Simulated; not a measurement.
PBE against PBE0 for H7Si3 (SMILES [SiH2][SiH2][SiH3]), multiplicity 2. Each level is taken at its own relaxed geometries (where no basis is named, def2-TZVP; DFT functionals carry a dispersion term only where D3 is named).

The structure compared is the lowest at PBE0 among those that both levels reach and that pass the checks made (modes over 15 cm⁻¹, clear bonding, no singlet with degenerate open orbitals and, where defined, T1 under 0.022 for singlets or 0.03 for open shells and <S²> within 0.1 of the pure value). Its geometry at PBE0:

```xyz
10

Si     2.0634     0.5521     0.1796
Si     0.2450    -0.7956    -0.3547
Si    -1.7317     0.1925     0.4181
H      3.3967     0.0033    -0.1916
H      1.9412     1.9568    -0.2976
H      0.1400    -1.0319    -1.8251
H      0.4358    -2.1171     0.3056
H     -2.9095    -0.6461     0.0677
H     -1.9032     1.5356    -0.1982
H     -1.6777     0.3505     1.8960
```
Charge 0, spin multiplicity 2.

```
quantity                                 PBE   PBE0  PBE − PBE0
-------------------------------------  -----  -----  ----------
mean Si–H bond (Å)                     1.499  1.489      +0.010
mean Si–Si bond (Å)                    2.342  2.333      +0.008
highest mode (cm⁻¹)                     2170   2229         -60
harmonic zero-point energy (kcal/mol)  34.41  35.56       -1.15
```

The ab initio and DFT runs are unrestricted. Only some starts were tried; other isomers or loose complexes may lie lower. Modes are matched by rank, not by symmetry. 

PBE0 is itself an approximate functional, so these are differences between two approximations. Differences are taken before rounding.
Like structures have the same bonds, angles within 12° and torsions within 30°; open shells and d-metal species must also agree within 0.045 Å and 12 % in the top mode, and such a diatomic may not be both longer by over 0.015 Å and stiffer by over 3 % at one level, to screen out the grossest mismatches of electronic state.
Bonds are judged by distance (1.2 times the sum of covalent radii, 1.32 for bridging hydrogen, 1.5 where pieces are held stiffly; atoms across a flat four-ring of two O, N, S or halogen bridges, and doubly bridged s-block atoms, are not joined).
